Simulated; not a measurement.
Task: Coulomb parameter of the 5d shell of the gold ion Au3+ in the model configuration [Xe] 4f14 5d6 6p2, as a second difference U = [E(n + 0.5) + E(n - 0.5) - 2 E(n)] / (0.5)^2 with all orbitals relaxed. "Bare": the charge of the atom changes with n. "Screened": the 6p shell takes up the change at fixed total charge, which measures U(5d,5d) + U(6p,6p) - 2 U(5d,6p). Method: scalar-relativistic Kohn-Sham, PBEsol, spin-unpolarised, spherical densities, point nucleus; computed with a radial shooting solver on a logarithmic mesh with Libxc functionals. Estimate both.

Result: U(bare) = 14.141 eV, U(screened by 6p) = 2.506 eV, against the Slater integral F0(5d,5d) = 17.953 eV with frozen orbitals.

Cost: 5 timed runs behind this took 0.16 to 0.18 s of wall time each (median 0.17 s), on one thread (processor not recorded).
